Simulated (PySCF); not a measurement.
C3H8Zn (SMILES C[CH2][Zn][CH3]), singlet, geometry from GFN2-xTB (such geometries of metal compounds can be far from the true shape). Base run: HF/6-31G, polarisability (PySCF).

PySCF was given this input:
```python
from pyscf import gto, scf
from pyscf.prop import polarizability

mol = gto.Mole()
mol.atom = '''
    Zn   -0.17980428    0.09305311    0.44435574
    C    -1.00452714    1.78317412    1.26978209
    H    -1.54886882    1.57915960    2.18683545
    H    -1.70110231    2.25061708    0.57872355
    H    -0.24115674    2.51950859    1.50606308
    C     0.69198136   -1.39047038   -0.69363095
    C     0.98325617   -0.87420034   -2.10464345
    H     0.05043673   -2.26940270   -0.77313062
    H     1.62800534   -1.73703802   -0.25276439
    H     1.66373314   -0.02334061   -2.08424949
    H     0.06926727   -0.56650361   -2.61188777
    H     1.44955127   -1.65561428   -2.70930817
'''
mol.basis = '6-31g'
mol.verbose = 4
mol.build()

mf = scf.RHF(mol)
mf.kernel()
alpha = mf.Polarizability().polarizability()[2, 2]
print('alpha_zz =', alpha)
```

The base run was repeated with changes; each row names its change, and settings that it needs were set with it.

```csv
change,alpha_zz (bohr³),basis functions,core-seconds (rough)
base,54.42,70,3
functional = pbe,61.81,70,30
functional = pbe0,58.82,70,30
finite field (a.u.) = 2e-4; conv_tol = 1e-11,54.42,70,3
"functional = lda,vwn",62.12,70,20
finite field (a.u.) = 0.05; conv_tol = 1e-11,58.34,70,4
basis = def2-SVP,54.16,113,9
finite field (a.u.) = 0.02; conv_tol = 1e-11,54.92,70,3
basis = 6-31G*,55.38,92,7
finite field (a.u.) = 0.005; conv_tol = 1e-11,54.45,70,3
finite field (a.u.) = 0.001; conv_tol = 1e-11,54.42,70,3
finite field (a.u.) = 0.001; conv_tol = 1e-6,54.40,70,3
```

Finite-field rows take the second difference of the energy in a field along z; a small field with loose convergence shows SCF noise divided by the square of the field, and a large one adds hyperpolarisability.
